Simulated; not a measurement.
Someone proposes this structure and relaxes it. Al2H4N, drawn as [NH][AlH][AlH2].

```xyz
7

Al     0.6813     0.7576    -0.0063
Al    -1.5324    -0.3681    -0.1369
N      2.1526    -0.1293     0.8301
H      0.8760     2.2153    -0.6289
H     -1.7217    -1.8282     0.4818
H     -2.7627     0.3687    -0.8398
H      2.3069    -1.0159     0.3001
```
Charge 0, spin multiplicity 2.

Problem. Where does a relaxation with r2SCAN0/def2-TZVP, unrestricted take it?

Solution. After 38 energy evaluations the energy has fallen by 62.1 kcal/mol and it rearranges, SMILES [AlH][NH][AlH2]. Against the intended bonding: No longer counted as bonds: Al1–Al2 (2.49 → 3.21 Å). Newly counted as bonds: Al2–N3 (3.82 → 1.78 Å). The end point (Cs): minimum.

Final geometry:
```xyz
7

Al     0.8030     1.6357    -0.4944
Al    -1.0712    -0.9387    -0.0777
N      0.3840     0.0437     0.2015
H      2.1982     2.2847    -0.0531
H     -1.2299    -2.3285     0.6526
H     -2.1538    -0.3548    -1.0652
H      1.0698    -0.3420     0.8364
```

At the end point <S²> = 0.75. On the way the run lingered on a plateau 53.3 kcal/mol above its end. Bonds are judged by distance (1.2 times the sum of covalent radii, 1.32 for bridging hydrogen, 1.5 where pieces are held stiffly; atoms across a flat four-ring of two O, N, S or halogen bridges, and doubly bridged s-block atoms, are not joined).
